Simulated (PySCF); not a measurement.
NICS in isomers of C10H15N.

Definitions: NICS(0) = −σiso at the ring centroid; NICS(1) = −σiso and NICS(1)zz = −σzz at ±1 Å along the ring normal z. Level: GIAO PBE0/pcSseg-1 (PySCF, non-relativistic, gas phase) on the PBE0-D3(BJ)/def2-SVP geometries, one conformer each. Atom numbers follow the mapped SMILES.

Question: Order these rings by mean NICS(1)zz, lowest (most negative) first (ppm).
A. ring C9–C10–C11 in `[CH2:1]=[CH:2][C:3]1=[CH:4][CH2:5][CH2:6][CH2:7][N:8]1[CH:9]1[CH2:10][CH2:11]1`
B. ring C2–C3–C4–C5–C6–C8 in `[CH3:1][c:2]1[cH:3][cH:4][cH:5][c:6]([CH3:7])[c:8]1[N:9]([CH3:10])[CH3:11]`
C. ring C5–C6–C7–C8–C10–C11 in `[CH3:1][CH2:2][N:3]([CH3:4])[c:5]1[cH:6][cH:7][c:8]([CH3:9])[cH:10][cH:11]1`

Answer: B (-26.1), C (-24.8), A (-21.2).

```csv
SMILES,ring,NICS(0),NICS(1),NICS(1)zz,HOMA,rms pucker (Å),ring atoms with four or more neighbours
Cc1cccc(C)c1N(C)C,6-membered carbocycle; formal bonds all aromatic,-9.1,-11.1,-26.1,0.94,0.01,0
CCN(C)c1ccc(C)cc1,6-membered carbocycle; formal bonds all aromatic,-8.6,-10.4,-24.8,0.94,0.00,0
C=CC1=CCCCN1C1CC1,3-membered carbocycle; formal bonds all single,-42.0,-8.7,-21.2,–,0.00,3
```

NICS(0) gives another order. The isotropic NICS(1) gives the same order. HOMA uses Krygowski's 1993 parameters; it is left out where a ring has a four-coordinate atom, a triple bond, no multiple bond or a kind of bond without parameters. NICS(1) and NICS(1)zz are means over the two faces.

Time and hardware: 3 timed runs behind this (PBE0/pcSseg-1 NMR shielding; inputs of 26 atoms) needed 35 to 82 s of wall time each, on 2 threads of AMD EPYC or AMD EPYC 7B13. The hosts were shared with other jobs.
